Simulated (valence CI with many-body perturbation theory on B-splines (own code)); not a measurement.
Results of a calculation; reference values are marked as such.
Te¹⁹⁺: what the settings do

Level of theory: configuration interaction combined with many-body perturbation theory (CI+MBPT): five valence electrons over a frozen Dirac-Fock core [Ar] 3d10, a basis of 6 s, 6 p, 5 d, 3 f, 1 g functions for each j, with the one-electron correlation potential Σ1, the two-electron term Σ2, the three-electron term Σ3, Breit, model QED; selected CI, second order for the rest, scaled by the run's own slope (own B-spline code, finite nucleus).

No measured levels were compared; by estimate levels hold to about 250 cm⁻¹ or 0.2 % of their energy and the worst to 1 %, as in measured heavy ions of charge 2 to 7; those with d or f electrons hold less well. Among the levels kept, up to 720 cm⁻¹ of a level comes from second order outside the variational space, and about a tenth of that is noise between levels of different J, which matters for small intervals.

The reference run has the lowest level (4s^2 4p1/2^2 4p3/2) J=3/2 and an ionisation energy of 556.223 eV. Its largest variational space holds 9994 state functions.

Levels are named by their leading jj configuration (3d3/2^4 stands for four electrons in 3d with j = 3/2), which in mixed levels can hold well under half, so a name can repeat and another be missing. Letters in brackets count levels of one name in rising energy.

Changed runs:
A. hole-hole ladder in Σ2 on → off; natural orbitals for correlation on → off
B. core polarisation of operators on → off
C. hole-hole ladder in Σ2 on → off
D. box radius (bohr) 5.7304 → 0.91 (bad on purpose)

Excitation energies of the reference run in cm⁻¹, and shifts in cm⁻¹:

```tsv
Level	Reference	A	B	C
(4s^2 4p1/2 4p3/2^2) J=3/2	84616	-80	0	-17
(4s^2 4p1/2 4p3/2^2) J=5/2	107505	+249	0	+4.8
(4s^2 4p1/2 4p3/2^2) J=1/2	138588	+634	0	+48
(4s^2 4p3/2^3) J=3/2	223212	+391	0	+19
(4s 4p1/2^2 4p3/2^2) J=5/2	452205	-481	0	-53
(4s 4p1/2^2 4p3/2^2) J=3/2	505011	-327	0	-39
(4s 4p1/2^2 4p3/2^2) J=1/2	510288	-100	0	-18
(4s 4p1/2 4p3/2^3) J=3/2 [a]	567277	-167	0	-27
(4s 4p1/2 4p3/2^3) J=5/2	593895	-17	0	-16
(4s^2 4p1/2^2 4d3/2) J=3/2	633844	+298	0	-7.4
(4s 4p1/2 4p3/2^3) J=1/2	634359	+349	0	+23
(4s 4p1/2 4p3/2^3) J=3/2 [b]	650313	+187	0	+1.5
Ionisation energy (eV)	556.223	-0.139	0	-0.021
```

No effect on these energies: B.

Run D: It gave no result. The program said: "need at least one array to concatenate".

Run times: 5 timed runs behind this (1 unconverged or failed) lasted 13 to 43 s of wall time each (median 39 s), on one thread of Arm Neoverse V2. The hosts were shared with other jobs.
